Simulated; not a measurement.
Reactions of CH₉AlSi₂ (`C[SiH2][SiH2][AlH2]`).

Isolated molecules relaxed with PBE0-D4/def2-TZVP; ΔE leaves out vibrations. CCSD(T)/CBS adds triple-zeta CCSD(T) − MP2 to the extrapolated MP2 energy (def2 sets, frozen cores). This one scheme is used for every species. Functionals use def2-TZVPP. def2 core potentials past Kr. For Se, Zr outer-core shells are correlated without core-valence functions, which leaves a few kJ/mol of doubt a bond. Scalar relativity is left out up to krypton. One conformer a species, not always the lowest. Close contacts that the SMILES don't draw, and that count in the energies: S···Al 2.52 Å in `[AlH2][SiH2]CS[SiH3]`; H···Al 2.01 Å in `[AlH2][SiH2][SiH2][SiH3]`; O···B 1.68 Å in `BCO`.

| reaction | r2SCAN-D4 (kJ/mol) | ωB97X-V (kJ/mol) |
| --- | --- | --- |
| `C[SiH2][SiH2][AlH2]` + `CS[SiH3]` → `[AlH2][SiH2]CS[SiH3]` + `C[SiH3]` | -20 | -21 |
| `C[SiH2][SiH2][AlH2]` + `BNC` → `BN(C)[SiH2]C` + `[AlH2][SiH3]` | -22 | -29 |
| `C[SiH2][SiH2][AlH2]` + `SS` → `C[SiH2]SS` + `[AlH2][SiH3]` | -51 | -53 |
| `C[SiH2][SiH2][AlH2]` + `OC1([SeH])CC1` → `C[SiH2][SiH2][SeH]` + `O[C]1([AlH2])CC1` | -72 | -73 |
| `C[SiH2][SiH2][AlH2]` + `BCOC(F)F` → `BCO[SiH2][AlH2]` + `C[SiH2]C(F)F` | -32 | -40 |
| `C[SiH2][SiH2][AlH2]` + `[SiH3]C#CS[SiH3]` → `[AlH2][SiH2][SiH2][SiH3]` + `CC#CS[SiH3]` | 32 | 35 |
| `C[SiH2][SiH2][AlH2]` + `C[SeH]` → `C[SiH2][Se]C` + `[AlH2][SiH3]` | -50 | -53 |
| `C[SiH2][SiH2][AlH2]` + `B1CN1` → `CN1BC1` + `[AlH2][SiH2][SiH3]` | 52 | 49 |
| `C[SiH2][SiH2][AlH2]` + `BCO` → `BCO[SiH2][AlH2]` + `C[SiH3]` | -50 | -61 |
| `C[SiH2][SiH2][AlH2]` + `[OH][Zr]([OH])([OH])[SH]` → `C[O][Zr]([OH])([OH])[SH]` + `[AlH2][SiH2][SiH3]` | 83 | 79 |

(1) Give the CCSD(T)/CBS values in the same order. (Best estimate.)

Largest T1 diagnostic: 0.017, for `[OH][Zr]([OH])([OH])[SH]`.

Results:

(1) The calculation gave: -24, -31, -55, -76, -45, 41, -56, 52, -59, 84 kJ/mol.

Wall-clock times of runs on species here (4 to 15 atoms): PBE0-D4/def2-TZVPP single point (26 runs), 0.65 to 12 s each on 2 to 4 threads; PBE0-D4/def2-TZVP vibrational analysis (17 runs), 11 s to 4 min each on 2 to 4 threads, plus one NVIDIA H100 GPU for one of the runs. They ran on various AMD EPYC, Arm Neoverse and Intel Xeon processors (where recorded). Some hosts and some GPUs were shared, so the times are rough. The program was a development build.
